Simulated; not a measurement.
`C#[C][In]([CH3])[C]#C` + `C#C` → `C#[C][In]([C]#C)[C]#C` + CH₄  (formal exchange of groups at the In–C bond)

Isolated molecules relaxed with PBE0-D4/def2-TZVP; ΔE leaves out vibrations. CCSD(T)/CBS is the MP2 limit (def2-TZVPP, def2-QZVPP) plus CCSD(T) − MP2 in def2-TZVPP, frozen cores. This one scheme is used for every species. Functionals use def2-TZVPP. def2 core potentials past Kr. For In outer-core shells are correlated without core-valence functions, which leaves a few kJ/mol of doubt a bond.

`C#[C][In]([CH3])[C]#C`:

Cartesian coordinates in Å:
```
C 2.778 1.614 -0.574
C 1.751 1.011 -0.361
In -0.056 0.020 -0.002
C -1.927 1.041 -0.015
C 0.111 -2.031 0.374
C 0.170 -3.219 0.595
H 3.688 2.138 -0.760
H -1.972 1.725 0.834
H -2.753 0.335 0.051
H -2.020 1.630 -0.929
H 0.231 -4.265 0.789
```

`C#C`:

Cartesian coordinates in Å:
```
C -0.435 -0.144 -0.385
C 0.435 0.144 0.385
H -1.209 -0.399 -1.071
H 1.209 0.399 1.071
```

`C#[C][In]([C]#C)[C]#C`:

Cartesian coordinates in Å:
```
C -3.246 0.470 -0.031
C -2.050 0.297 -0.019
In 0.000 0.000 0.000
C 0.974 -0.390 1.787
C 1.541 -0.618 2.830
C 1.077 0.093 -1.768
C 1.705 0.148 -2.799
H -4.301 0.624 -0.041
H 2.042 -0.818 3.750
H 2.259 0.196 -3.709
```

CH₄:

Z-matrix (Å, degrees):
```
C
H 1 1.090
H 1 1.090 2 109.5
H 1 1.090 2 109.5 3 -120.0
H 1 1.090 2 109.5 3 120.0
```

```json
{"level": "PBE-D4", "ΔE (kcal/mol)": "-10.3"}
{"level": "BLYP-D4", "ΔE (kcal/mol)": "-10.6"}
{"level": "r2SCAN", "ΔE (kcal/mol)": "-11.4"}
{"level": "BHLYP", "ΔE (kcal/mol)": "-11.9"}
{"level": "CAM-B3LYP", "ΔE (kcal/mol)": "-11.2"}
{"level": "SCS-MP2/def2-TZVPP", "ΔE (kcal/mol)": "-12.8"}
{"level": "HF/def2-QZVPP", "ΔE (kcal/mol)": "-13.8"}
{"level": "SCS-MP2/def2-QZVPP", "ΔE (kcal/mol)": "-12.3"}
```

Problem. What does CCSD(T)/CBS give? (An estimate is asked.)

Solution. The program gave: -11.3 kcal/mol. The listed levels differ from it by 1.0, 0.7, -0.1, -0.6, 0.1, -1.5, -2.5, -1.0 kcal/mol.

Largest T1 diagnostic among the species: 0.015.

At CCSD(T), def2-SVP lies −2.1 kcal/mol from the extrapolated value and def2-TZVPP −1.0 kcal/mol. Leaving LDA and LC-ωPBE aside and taking each functional with its dispersion term where it has one, the values, not all of them listed here, spread over 2.3 kcal/mol, from B97M-V to PBE-D4. LDA lies +1.1 kcal/mol from PBE without D4. From BLYP to BHLYP (50 % exact exchange), in def2-TZVPP and without D4, ΔE moves by −1.4 kcal/mol.

CCSD(T)/CBS has its own doubt, a few kJ/mol and more with outer-core shells, so smaller differences from it don't rank the levels.

Wall-clock times of runs on species here (4 to 11 atoms): BLYP-D4/def2-TZVPP single point (4 runs), 0.25 to 3.7 s each on 2 to 4 threads, plus one NVIDIA H100 GPU for one of the runs; B97M-V/def2-TZVPP single point (4 runs), 0.85 to 8 s each on 2 to 4 threads, plus one NVIDIA H100 GPU for one of the runs; CCSD(T)/def2-QZVPP single point (2 runs), 4.8 to 10 s each on 2 threads; PBE0-D4/def2-TZVP vibrational analysis (4 runs), 1.7 s to 3.2 min each on 2 to 4 threads, plus one NVIDIA H100 GPU for one of the runs. They ran on AMD EPYC 7B13 or AMD EPYC 7R13 (where recorded). Some hosts and some GPUs were shared, and the program was a development build.
